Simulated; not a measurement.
One change: `FC([SiH3])[TeH]` becomes `FC([SiH3])Br`.

PBE0-D4/def2-TZVP geometries, multiplicity 1.

Elements past krypton have def2 core potentials. Scalar relativity is left out up to krypton.

```csv
property,`FC([SiH3])[TeH]`
HOMO energy (PBE/def2-TZVPP) / eV,-5.59
size of the dipole moment (B3LYP/def2-TZVPP) / D,1.36
HOMO–LUMO gap (B3LYP/def2-TZVPP) / eV,5.15
LUMO energy (PBE/def2-TZVPP) / eV,-1.85
HOMO–LUMO gap (PBE/def2-TZVPP) / eV,3.74
size of the dipole moment (PBE/def2-TZVPP) / D,1.22
```

(1) What does the change do to each property? (Best estimate.)

## Answers

(1) Computed: 
```
                                        property  `FC([SiH3])Br`  shift
               HOMO energy (PBE/def2-TZVPP) / eV           -6.74  -1.15
size of the dipole moment (B3LYP/def2-TZVPP) / D            1.73   0.37
           HOMO–LUMO gap (B3LYP/def2-TZVPP) / eV            6.94   1.79
               LUMO energy (PBE/def2-TZVPP) / eV           -1.58   0.27
             HOMO–LUMO gap (PBE/def2-TZVPP) / eV            5.16   1.42
  size of the dipole moment (PBE/def2-TZVPP) / D            1.57   0.35
```

With PBE0 the HOMO falls by 1.41 eV and the LUMO rises by 0.43 eV, so the gap widens by about 1.84 eV. PBE moves the HOMO by -1.15 eV and ωB97M-V by -1.53 eV. Dipoles are sizes alone; their direction can turn.

B3LYP here is the variant with VWN-RPA as its local correlation; programs differ in this.

Spin–orbit coupling is left out; it splits and shifts lone-pair levels of the heavy atoms by tenths of an eV.

Positive LUMOs are unbound, so they and the gaps depend on the basis.

Wall times of runs on species here (8 to 9 atoms): PBE0-D4/def2-TZVPP single point (2 runs), 2.6 to 3.7 s each; B97M-V/def2-TZVPP single point, 7.5 s; wB97M-V/def2-TZVPP single point (2 runs), 9 to 10 s each; PBE0-D4/def2-TZVP relaxation (2 runs), 22 to 27 s each; PBE0-D4/def2-TZVP vibrational analysis, 2.8 min. They ran on 4 threads of Arm Neoverse V1 or virtual AMD Turin. The hosts were shared, so the times are rough. The program was a development build.
